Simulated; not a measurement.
A set of 12 reactions (redistribution), with CCSD(T)/CBS values in kJ/mol:

```csv
reaction,ΔE
`[F][Ge]([F])([F])[SH]` + `[F][Nb](=[S])([Cl])[Cl]` → `[F][Ge]([F])([SH])[Cl]` + `[F][Nb]([F])(=[S])[Cl]`,-7.4
`[CH3][Mo](=[O])(=[S])[Cl]` + `CB[SiH](F)F` → `[O]=[Mo]([F])(=[S])[Cl]` + `CB[SiH](C)F`,41.0
`OB1CC1` + `[F][Ga]([F])[Cl]` → `FB1CC1` + `[OH][Ga]([F])[Cl]`,17.4
`C[Si](C)(F)[SeH]` + `CBCBr` → `C[Si](C)(F)Br` + `CBC[SeH]`,-65.9
`F[Si](F)(F)S[Si](F)(F)F` + `C[SeH]` → `F[Si](F)(F)[SeH]` + `CS[Si](F)(F)F`,-0.5
`[SiH3]B(Cl)Cl` + `C[BH][GaH][CH3]` → `CBB([SiH3])Cl` + `[CH3][GaH][Cl]`,-58.1
`[NH2][Sn][Cl]` + `BCS` → `[NH2][Sn][SH]` + `BCCl`,49.9
`CO[SiH](Cl)O[SiH3]` + `CCC[SiH2]O` → `O[SiH2]CC[SiH3]` + `CO[SiH](Cl)OC`,172.2
`[NH2][GeH2][SiH2]F` + `C[SiH2]O[SiH2]Cl` → `C[SiH2]O[SiH2]F` + `[NH2][GeH2][SiH2]Cl`,-16.0
`C[NH][GeH]([OH])[Cl]` + `F[Si]O[SiH3]` → `C[NH][GeH]([F])[Cl]` + `O[Si]O[SiH3]`,11.5
`[CH3][In]([OH])[OH]` + `CCB(O)S` → `C[CH2][In]([OH])[OH]` + `CB(O)S`,6.0
`CCB(N)S` + `[NH2][SnH3]` → `NBS` + `CC[NH][SnH3]`,68.9
```

Calculated with an electronic-structure code (gas phase, PBE0-D4/def2-TZVP geometries, no zero-point term in ΔE). CCSD(T)/CBS is the MP2 limit (def2-TZVPP, def2-QZVPP) plus CCSD(T) − MP2 in def2-TZVPP, frozen cores. This one scheme is used for every species. DFT in def2-TZVPP. B3LYP here is the variant with VWN-RPA as its local correlation; programs differ in this. Elements past krypton have def2 core potentials. For Br, Ga, Ge, In, Mo, Nb, Se, Sn outer-core shells are correlated without core-valence functions, which leaves a few kJ/mol of doubt a bond. Scalar relativity is left out up to krypton. One conformer a species, not always the lowest. Close contacts that the SMILES don't draw, and that count in the energies: Br···B 2.47 Å in `CBCBr`; Se···B 2.35 Å in `CBC[SeH]`.

Q: Give the mean, mean absolute and largest difference (level minus CCSD(T)/CBS, kJ/mol) for: PBE0-D4, B3LYP-D4, PBE0, HF/def2-TZVPP, MP2/def2-TZVPP, SCS-MP2/def2-TZVPP, CCSD/def2-TZVPP, CCSD(T)/def2-TZVPP, HF/def2-QZVPP, MP2/def2-QZVPP, SCS-MP2/def2-QZVPP, HF/CBS(def2), MP2/CBS(def2), CCSD/CBS(def2). (Best estimate.)

A: Computed: 
```csv
level,mean,mean absolute,largest
PBE0-D4,-3.7,4.9,-17.9
B3LYP-D4,-2.9,4.7,-15.0
PBE0,-4.2,4.9,-19.0
HF/def2-TZVPP,0.3,7.4,-24.9
MP2/def2-TZVPP,1.7,3.4,13.6
SCS-MP2/def2-TZVPP,1.1,2.6,9.3
CCSD/def2-TZVPP,0.7,1.8,4.6
CCSD(T)/def2-TZVPP,0.2,1.6,4.8
HF/def2-QZVPP,0.7,7.6,-25.6
MP2/def2-QZVPP,1.8,3.0,13.5
SCS-MP2/def2-QZVPP,1.2,2.5,9.4
HF/CBS(def2),0.8,7.7,-25.7
MP2/CBS(def2),1.5,2.6,12.2
CCSD/CBS(def2),0.5,1.5,5.9
```

The largest T1 diagnostic in the set is 0.025, for `[CH3][Mo](=[O])(=[S])[Cl]` (customary mark 0.02).

CCSD(T)/CBS is a level of theory with its own doubt, and the functionals carry their triple-zeta basis error, so these figures describe this set and don't rank the functionals.

Wall-clock times of runs on species here (4 to 15 atoms): PBE0-D4/def2-TZVPP single point (48 runs), 0.95 to 14 s each on 2 to 4 threads, plus one NVIDIA H100 GPU for 5 of the runs; B3LYP-D4/def2-TZVPP single point (48 runs), 1.3 to 22 s each on 2 to 4 threads, plus one NVIDIA H100 GPU for 5 of the runs; CCSD(T)/def2-QZVPP single point (2 runs), 5 to 14 s each on one NVIDIA H100 GPU, with 2 threads; PBE0-D4/def2-TZVP relaxation (48 runs), 7 s to 4 min each on 2 to 4 threads, plus one NVIDIA H100 GPU for 8 of the runs; CCSD(T)/def2-TZVPP single point (48 runs), 3 s to 10 min each on 2 to 4 threads, plus one NVIDIA H100 GPU for 10 of the runs; PBE0-D4/def2-TZVP vibrational analysis (36 runs), 30 s to 5.6 min each on 2 to 4 threads, plus one NVIDIA H100 GPU for 4 of the runs. They ran on various AMD EPYC, Arm Neoverse and Intel Xeon processors (where recorded). Some hosts and some GPUs were shared, and the program was a development build.
